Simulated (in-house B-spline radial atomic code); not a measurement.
# Ionising Cm6+ with different functionals

Computed with an all-electron radial atomic-structure program (B-spline basis): four-component Dirac-Coulomb Hamiltonian, Fermi nucleus of rms radius 5.81532 fm, spin-restricted, spherical fractional occupations for the functionals. The ionisation energy is the difference of two self-consistent energies, [Rn] 5f4 → [Xe] 4f14 5d10 5f5 6s2 6p4, without Breit or QED terms; ε is the level of the shell that loses the electron (mean over j). The two configurations differ by more than the removed electron. The electron is taken from both j subshells in proportion to 2j + 1, so the result is a j average, not the step between ground levels.

Hybrids are left out here: with spherical fractional occupations of an open shell their exact exchange keeps a self-interaction that integer-occupation calculations don't have.

```csv
method,rung,ΔSCF (eV),-ε(6p) (eV)
LDA VWN5,LDA,114.84,94.44
relativistic LDA,LDA,114.29,94.28
LDA PW92,LDA,?,?
LDA exchange-only,LDA,113.31,92.71
PBE,GGA,114.38,94.12
PBEsol,GGA,114.52,94.20
BLYP,GGA,114.29,93.90
RPBE,GGA,?,?
PW91,GGA,114.50,94.21
BP86,GGA,114.57,94.25
AM05,GGA,114.54,94.23
OLYP,GGA,114.29,94.37
```

**Question.** What does LDA PW92 give?

**Answer.** ΔSCF 114.83 eV, and -ε(6p) = 94.43 eV.

**Question.** What does RPBE give?

**Answer.** ΔSCF 114.28 eV, and -ε(6p) = 94.07 eV.

**Question.** How do they compare with the NIST value?

**Answer.** NIST lists 97 eV ± 5 (tabulated theory, ground level to ground level). Errors run from +16.31 to +17.84 eV. The correlated functionals all miss on the same side by more than they spread, so the cause is common to them (Breit-QED terms, spin polarisation, the choice among j levels, multiplet and fine-structure energies, or a listed next ion that isn't the cheapest removal here) and closeness doesn't rank the functionals.

Run times: 12 timed runs behind this took 2.2 to 2.7 s of wall time each (median 2.3 s), on one thread (processor not recorded).
